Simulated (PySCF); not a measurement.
Level of theory: PBE-D3(BJ)/def2-TZVP // BP86-D3(BJ)/def2-SVP (PySCF). All species are isolated molecules in the gas phase. One relaxed conformer stands for a flexible species; it need not be the lowest. 

Reference species: [Mo(OH)6] (neutral, multiplicity 1).

| Quantity | Value |
|---|---|
| charge on the central atom (Mulliken) | 1.38 e |
| LUMO | -4.23 eV |
| coordination number | 6 |
| HOMO | -7.16 eV |

After one change: the charge on the central atom (Mulliken) decreases by 0.36 e; the LUMO rises by 1.20 eV; the coordination number stays essentially unchanged; the HOMO goes up by 1.18 eV.

Q: What was changed between the two runs? The new species is one of these.
A) [Mo(OH)4(CH3)2]
B) [Mo(OH)5(CH3)]
C) [Mo(OH)3(CH3)3]
D) [Mo(OH)(CH3)5]

A: D, [Mo(OH)(CH3)5]
